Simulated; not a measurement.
PBE against PBE0 for [ZrF4]+, multiplicity 2. Each level is taken at its own relaxed geometries (where no basis is named, def2-TZVP with def2 ECPs; DFT functionals carry a dispersion term only where D3 is named).

The structure compared is the lowest at PBE0 among those that both levels reach and that pass the checks made (modes over 15 cm⁻¹, clear bonding, no singlet with degenerate open orbitals and, where defined, T1 under 0.022 for singlets or 0.03 for open shells and <S²> within 0.1 of the pure value). Its geometry at PBE0:

```xyz
5

Zr    -0.1019     0.2002    -0.1995
F     -0.4409    -1.1287     1.2728
F      1.4273    -0.7981     0.6460
F     -0.5956    -0.2600    -1.9089
F     -0.2888     1.9866     0.1894
```
Charge +1, spin multiplicity 2.

```json
[
 {"quantity": "shortest F–Zr bond (Å)", "PBE": "1.855", "PBE0": "1.838", "PBE − PBE0": "+0.017"},
 {"quantity": "longest F–Zr bond (Å)", "PBE": "2.030", "PBE0": "2.012", "PBE − PBE0": "+0.018"},
 {"quantity": "highest mode (cm⁻¹)", "PBE": "743", "PBE0": "776", "PBE − PBE0": "-32"},
 {"quantity": "harmonic zero-point energy (kcal/mol)", "PBE": "4.50", "PBE0": "4.69", "PBE − PBE0": "-0.19"}
]
```

The ab initio and DFT runs are unrestricted. Only some starts were tried; other isomers or loose complexes may lie lower. Modes are matched by rank, not by symmetry. 

PBE0 is itself an approximate functional, so these are differences between two approximations. Differences are taken before rounding.
Like structures have the same bonds, angles within 12° and torsions within 30°; open shells and d-metal species must also agree within 0.045 Å and 12 % in the top mode, and such a diatomic may not be both longer by over 0.015 Å and stiffer by over 3 % at one level, to screen out the grossest mismatches of electronic state.
Spin–orbit coupling is left out, which matters for heavy atoms. The multiplicity was held at 2; other spin states were not compared, and one may lie lower.
Bonds are judged by distance (1.2 times the sum of covalent radii, 1.32 for bridging hydrogen, 1.5 where pieces are held stiffly; atoms across a flat four-ring of two O, N, S or halogen bridges, and doubly bridged s-block atoms, are not joined).
